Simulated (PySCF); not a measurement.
C6H7O (SMILES [OH2+]c1ccccc1), charge +1, singlet, geometry from GFN2-xTB. Base run: HF/6-31G run with PySCF.

PySCF was given this input:
```python
from pyscf import gto, scf, solvent

mol = gto.Mole()
mol.atom = '''
    O     2.27930867   -0.22375689    0.28005133
    C     0.82244838   -0.08274600    0.08453339
    C     0.31151240    1.18000112   -0.12509302
    C    -1.06394147    1.30922427   -0.25438802
    C    -1.87890482    0.19117403   -0.17551957
    C    -1.33246015   -1.06495948    0.03411976
    C     0.04065414   -1.21486866    0.16592850
    H     2.58208702   -1.11774730    0.01074486
    H     2.76414095    0.49193386   -0.18486154
    H     0.95374777    2.04558203   -0.17911279
    H    -1.49065997    2.28556443   -0.41732594
    H    -2.94671131    0.29947891   -0.27808285
    H    -1.96783731   -1.93353382    0.09537350
    H     0.47491257   -2.18817469    0.33536792
'''
mol.basis = '6-31g'
mol.charge = 1
mol.verbose = 4
mol.build()

mf = scf.RHF(mol)
mf.kernel()
```

Variants of this job, named by their change:

| change | ΔE vs base (kJ/mol) | HOMO-LUMO gap (eV) |
|---|---|---|
| base | 0.00 | 12.54 |
| model = IEF-PCM; solvent = 2-propanol | -279.7 | 13.13 |
| model = IEF-PCM; solvent = tetrahydrofuran | -252.3 | 13.13 |
| model = IEF-PCM; solvent = tetrahydrofuran; lebedev_order = 41 | -252.4 | 13.13 |
| model = IEF-PCM; solvent = tetrahydrofuran; lebedev_order = 11 | -248.9 | 13.13 |
| model = SS(V)PE; solvent = tetrahydrofuran | -237.4 | 13.13 |
| model = C-PCM; solvent = tetrahydrofuran | -255.9 | 13.13 |
| model = IEF-PCM; solvent = tetrahydrofuran; vdw_scale = 1.4 | -214.1 | 13.13 |
| model = IEF-PCM; solvent = tetrahydrofuran; vdw_scale = 1.0 | -315.9 | 13.13 |
| model = IEF-PCM; solvent = tetrahydrofuran; vdw_scale = 1.1 | -279.2 | 13.13 |
| model = IEF-PCM; solvent = acetonitrile | -287.9 | 13.13 |
| model = COSMO; solvent = tetrahydrofuran | -239.2 | 13.13 |

The base is the gas phase, so ΔE is the electrostatic part of solvation at a fixed geometry, without cavity and dispersion terms.
